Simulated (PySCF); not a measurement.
**Structure elucidation problem**

An unknown has the formula C5H4F4O2. Its calculated NMR data are:

¹H NMR (400 MHz, computed): δ 6.26 (m, 1H), 4.93 (m, 1H), 4.86 (m, 1H), 4.73 (m, 1H).

¹³C{¹H} NMR (computed): δ 169.1 (C), 128.9 (C), 98.1 (CH), 81.8 (CH), 78.8 (CH2).

Theoretical values (PySCF): shieldings: GIAO PBE0/pcSseg-1, GFN2-xTB geometry. Isolated molecule, fast rotation and ring inversion assumed for equivalent nuclei, non-relativistic Hamiltonian, single conformer.

Chemical shifts δ = σref − σ; ¹H, ¹³C vs TMS, all at this level.

What is the structure?

Answers


The formula gives 2 degrees of unsaturation (1 ring in the answer). 5 carbon signals for 5 carbons: no two carbons are equivalent. Carbon types of the structure: 2 × C, 2 × CH, 1 × CH2, which accounts for all hydrogens. δC 169.1: alkene carbon bearing oxygen; an sp2 carbon further deshielded by the attached heteroatom. δC 128.9: CF3 carbon; 4 electronegative neighbours deshield it. δC 98.1: allylic sp3 CH bonded to F; the inductive effect lowers its shielding. δC 81.8: β carbon of an enol-ether or enamine type C=C; the O or N lone pair pushes π density onto this β carbon and shields it. δC 78.8: sp3 CH2 bonded to O; deshielded by the electronegative neighbour. δH 4.93: hydrogen on a β carbon of an enol-ether or enamine type C=C; lone-pair donation from O or N shields it, upfield of ordinary alkene protons. δH 4.86, 4.73: hydrogen on an sp3 CH2 bonded to O; its carbon carries O, which withdraws density.

The compound is SMILES F[C@@H]1C=C(OC(F)(F)F)OC1.

This is the structure that produced the data.

Splittings by ¹⁹F in the carbon and heteronuclear signals aren't shown, as no couplings were computed. Shifts are as computed. Against solution values, carbons near 30 ppm lie about +3 ppm off and those near 130 ppm about +5 ppm. Of 1211 compounds with measured shifts, 218 miss one by over three times the rms of a fit or turn the order of signals round; such compounds aren't used in these exercises. No couplings were computed; multiplicities are counted from neighbouring protons, with m where these are inequivalent, close in shift, in a saturated or five-membered ring or joined by F or P, and br s for small geminal =CH2 splittings.

Timing: the PBE0/pcSseg-1 NMR shielding run behind this (15 atoms in its input) took 53 s of wall time on one thread (processor not recorded).
